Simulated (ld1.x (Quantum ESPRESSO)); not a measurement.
## Bk (Z = 97) RRKJ: all-electron and pseudo phase curves

```
Element                 : berkelium (Bk)
Generator               : ld1.x (Quantum ESPRESSO) 7.5
Type                    : norm-conserving RRKJ (Kleinman–Bylander form)
Functional              : PBE
Relativity              : fully relativistic
Frozen core             : [Xe] 4f14
Valence charge          : 29
Reference configuration : 5d10 5f9 6s2 6p6 6d0 7s2 7p0
Partial waves           : 6p (bound): rc 2.80 bohr; 5d (bound): rc 1.15 bohr; 5f (bound): rc 1.50 bohr; 6s (bound): rc 2.10 bohr
Local potential         : the s channel
Core correction         : none
```

Open shells are filled in proportion to 2j + 1 (rel_dist='average').

Occupied shells without a wave of their own: 7s. They enter only through the test configuration that unscreens the potential.

The phase is arctan(r·u′/u) with u = r·R(r), unwrapped; energies in Ry, scanned from -11 to 5 Ry. A pole is an energy at which the radial function vanishes at the test radius. The pseudo phase is shifted by a multiple of π to meet the all-electron one at the reference energy, and phase errors are pseudo minus all-electron; the curves can meet again beyond the range given. Levels narrower than the energy grid can be missing from the lists of poles.

Problem. For each channel, where are the poles, and over which energies does the pseudopotential scatter like the atom?

Solution.

```json
{"channel": "s", "radius (bohr)": "3.06", "reference energy (Ry)": "-3.98", "poles, all-electron": "-3.95, 2.01", "poles, pseudo": "-3.93, 0.94", "unbroken range about the reference energy with phases within 0.05 rad": "not even at the reference energy", "phase error 1 Ry above the reference energy (rad)": "-0.001"}
{"channel": "p1/2", "radius (bohr)": "3.06", "reference energy (Ry)": "-2.43", "poles, all-electron": "-2.36, 3.06", "poles, pseudo": "-3.17, -2.34, 4.39", "unbroken range about the reference energy with phases within 0.05 rad": "not even at the reference energy", "phase error 1 Ry above the reference energy (rad)": "+0.022"}
{"channel": "p3/2", "radius (bohr)": "3.06", "reference energy (Ry)": "-1.54", "poles, all-electron": "-1.34, 4.08", "poles, pseudo": "-1.33, 3.10", "unbroken range about the reference energy with phases within 0.05 rad": "-1.6 to 0.3", "phase error 1 Ry above the reference energy (rad)": "-0.006"}
{"channel": "d3/2", "radius (bohr)": "3.06", "reference energy (Ry)": "-9.39", "poles, all-electron": "0.78", "poles, pseudo": "0.86", "unbroken range about the reference energy with phases within 0.05 rad": "below 1.8", "phase error 1 Ry above the reference energy (rad)": "+0.000"}
{"channel": "d5/2", "radius (bohr)": "3.06", "reference energy (Ry)": "-8.53", "poles, all-electron": "0.94", "poles, pseudo": "0.96", "unbroken range about the reference energy with phases within 0.05 rad": "below -0.4", "phase error 1 Ry above the reference energy (rad)": "+0.000"}
{"channel": "f5/2", "radius (bohr)": "3.06", "reference energy (Ry)": "-0.31", "poles, all-electron": "-0.26, 3.74", "poles, pseudo": "-0.24, 3.57", "unbroken range about the reference energy with phases within 0.05 rad": "not even at the reference energy", "phase error 1 Ry above the reference energy (rad)": "-0.010"}
{"channel": "f7/2", "radius (bohr)": "3.06", "reference energy (Ry)": "-0.21", "poles, all-electron": "-0.14, 3.81", "poles, pseudo": "-0.13, 3.62", "unbroken range about the reference energy with phases within 0.05 rad": "not even at the reference energy", "phase error 1 Ry above the reference energy (rad)": "-0.012"}
```

A Bessel basis up to 400 Ry misses an occupied level by 1.43 Ry, so cutoffs and ghosts were not judged. The potential misses its own reference levels by up to 1.2 eV, so it is not fit for use.

Phases in the d3/2 channel:

| E (Ry) | all-electron | pseudo |
| --- | --- | --- |
| -11.00 | 1.472 | 1.472 |
| -10.76 | 1.471 | 1.471 |
| -10.52 | 1.469 | 1.469 |
| -10.28 | 1.468 | 1.468 |
| -10.04 | 1.467 | 1.467 |
| -9.80 | 1.466 | 1.466 |
| -9.56 | 1.464 | 1.464 |
| -9.32 | 1.463 | 1.463 |
| -9.08 | 1.462 | 1.462 |
| -8.84 | 1.460 | 1.460 |
| -8.60 | 1.458 | 1.458 |
| -8.36 | 1.457 | 1.457 |
| -8.12 | 1.455 | 1.455 |
| -7.88 | 1.453 | 1.453 |
| -7.64 | 1.452 | 1.452 |
| -7.40 | 1.450 | 1.450 |
| -7.16 | 1.447 | 1.447 |
| -6.92 | 1.445 | 1.445 |
| -6.68 | 1.443 | 1.443 |
| -6.44 | 1.440 | 1.440 |
| -6.20 | 1.438 | 1.438 |
| -5.96 | 1.435 | 1.435 |
| -5.72 | 1.432 | 1.432 |
| -5.48 | 1.429 | 1.429 |
| -5.24 | 1.426 | 1.426 |
| -5.00 | 1.422 | 1.422 |
| -4.76 | 1.418 | 1.418 |
| -4.52 | 1.414 | 1.414 |
| -4.28 | 1.409 | 1.409 |
| -4.04 | 1.404 | 1.404 |
| -3.80 | 1.399 | 1.399 |
| -3.56 | 1.393 | 1.393 |
| -3.32 | 1.386 | 1.386 |
| -3.08 | 1.378 | 1.378 |
| -2.84 | 1.369 | 1.369 |
| -2.60 | 1.359 | 1.358 |
| -2.36 | 1.347 | 1.346 |
| -2.12 | 1.332 | 1.331 |
| -1.88 | 1.314 | 1.313 |
| -1.64 | 1.291 | 1.290 |
| -1.40 | 1.261 | 1.259 |
| -1.16 | 1.219 | 1.215 |
| -0.92 | 1.153 | 1.148 |
| -0.68 | 1.039 | 1.029 |
| -0.44 | 0.789 | 0.768 |
| -0.20 | 0.078 | 0.046 |
| 0.04 | -0.917 | -0.910 |
| 0.28 | -1.312 | -1.295 |
| 0.52 | -1.474 | -1.455 |
| 0.76 | -1.564 | -1.543 |
| 1.00 | -1.626 | -1.602 |
| 1.24 | -1.676 | -1.648 |
| 1.48 | -1.722 | -1.688 |
| 1.72 | -1.771 | -1.727 |
| 1.96 | -1.829 | -1.768 |
| 2.20 | -1.904 | -1.816 |
| 2.44 | -2.016 | -1.877 |
| 2.68 | -2.207 | -1.960 |
| 2.92 | -2.583 | -2.087 |
| 3.16 | -3.262 | -2.307 |
| 3.40 | -3.879 | -2.722 |
| 3.64 | -4.196 | -3.366 |
| 3.88 | -4.359 | -3.894 |
| 4.12 | -4.455 | -4.179 |
| 4.36 | -4.518 | -4.334 |
| 4.60 | -4.563 | -4.429 |
| 4.84 | -4.597 | -4.492 |

The run behind this took 14 s of wall time on one thread (processor not recorded).
